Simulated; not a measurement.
Values are calculated unless marked as measured or tabulated.
All-electron atom: Mg in [Ne] 3s2 (the NIST ground configuration). Code: a radial shooting solver on a logarithmic mesh with Libxc functionals. Model: non-relativistic Kohn-Sham, TPSS, spin-unpolarised, spherical densities, point nucleus; meta-GGA in the generalised Kohn-Sham scheme.

Local quantities along the radius. ELF = 1/(1 + alpha^2) is the electron localisation function; alpha = (tau - tau_W)/tau_unif compares the Pauli kinetic energy density with that of the uniform gas.

```
   r/bohr * ELF (the largest magnitude, 1, reaches the edge; | marks zero)
 0.004764 |                                                      *
 0.005458 |                                                      *
 0.006203 |                                                      *
 0.007107 |                                                      *
 0.008077 |                                                      *
  0.00918 |                                                      *
  0.01052 |                                                      *
  0.01195 |                                                      *
  0.01359 |                                                      *
  0.01557 |                                                      *
  0.01769 |                                                      *
  0.02027 |                                                      *
  0.02304 |                                                      *
  0.02618 |                                                      *
     0.03 |                                                      *
  0.03409 |                                                      *
  0.03875 |                                                      *
  0.04439 |                                                      *
  0.05045 |                                                      *
  0.05781 |                                                      *
   0.0657 |                                                      *
  0.07467 |                                                      *
  0.08555 |                                                     *
  0.09723 |                                                     *
   0.1114 |                                                   *
   0.1266 |                                                *
   0.1439 |                                        *
   0.1649 |                           *
   0.1874 |                *
    0.213 |          *
    0.244 |         *
   0.2773 |            *
   0.3177 |                    *
   0.3611 |                              *
   0.4104 |                                      *
   0.4702 |                                           *
   0.5344 |                                              *
   0.6073 |                                               *
   0.6958 |                                               *
   0.7908 |                                             *
    0.906 |                                          *
     1.03 |                                    *
     1.17 |                        *
    1.341 |          *
    1.524 |   *
    1.746 |  *
    1.984 |      *
    2.255 |                         *
    2.584 |                                                *
    2.937 |                                                     *
    3.338 |                                                      *
    3.824 |                                                      *
    4.346 |                                                      *
    4.979 |                                                      *
    5.659 |                                                      *
    6.432 |                                                      *
    7.369 |                                                      *
    8.376 |                                                      *
    9.519 |                                                      *
    10.91 |                                                      *
```

On this mesh the ELF has minima near r = 0.24, 1.7 bohr, which separate the shells, and maxima near 0.61 (0.86).

Run time: the run behind this took 0.11 s (wall time) on one thread (processor not recorded).
